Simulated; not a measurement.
Compare A (`BC1CC1`) with its isomer B (`B/C=C/C`).

Gas-phase electronic energies from the program, PBE0-D4/def2-TZVP geometries. CCSD(T)/CBS adds triple-zeta CCSD(T) − MP2 to the extrapolated MP2 energy (def2 sets, frozen cores). Functionals use def2-TZVPP. B3LYP here is the variant with VWN-RPA as its local correlation; programs differ in this.

(1) Which isomer does CCSD(T)/CBS put lower? Give the gap. (Best estimate.)

(2) Give E(B) − E(A) in kJ/mol with CCSD/def2-TZVPP, ωB97M-V, MP2/def2-TZVPP, CCSD(T)/def2-TZVPP, PBE-D4, B3LYP-D4, B2PLYP. (An estimate is asked.)

(3) Does the order hold for the free energy at 298.15 K (harmonic terms from PBE0-D4)? (An estimate is asked.)

Largest T1 diagnostic: 0.011.

## Answers

(1) Computed: B, by 34.2 kJ/mol.

(2) The program gave: CCSD/def2-TZVPP -33.1, ωB97M-V -28.5, MP2/def2-TZVPP -22.7, CCSD(T)/def2-TZVPP -33.6, PBE-D4 -27.9, B3LYP-D4 -44.4, B2PLYP -39.6. None reverses the order clearly.

(3) Computed: Yes: G(B) − G(A) = -39.1 kJ/mol.

From PBE to PBE0 (25 % exact exchange), in def2-TZVPP and without D4, E(B) − E(A) moves by +6.0 kJ/mol. Leaving LDA and LC-ωPBE aside and taking each functional with its dispersion term where it has one, the values, not all of them listed here, spread over 32.3 kJ/mol, from BLYP-D4 to PBE-QIDH. LDA lies +14.9 kJ/mol from PBE without D4.

Wall times of runs on species here (11 atoms): BLYP-D4/def2-TZVPP single point (2 runs), 2 to 2.7 s each; PBE-D4/def2-TZVPP single point (2 runs), 2.4 to 3.2 s each; wB97M-V/def2-TZVPP single point (2 runs), 10 to 13 s each; PBE0-D4/def2-TZVP vibrational analysis (2 runs), 1.9 to 2.6 min each. They ran on 2 threads of Arm Neoverse V1 or Arm Neoverse V2. The hosts were shared, so the times are rough. The program was a development build.
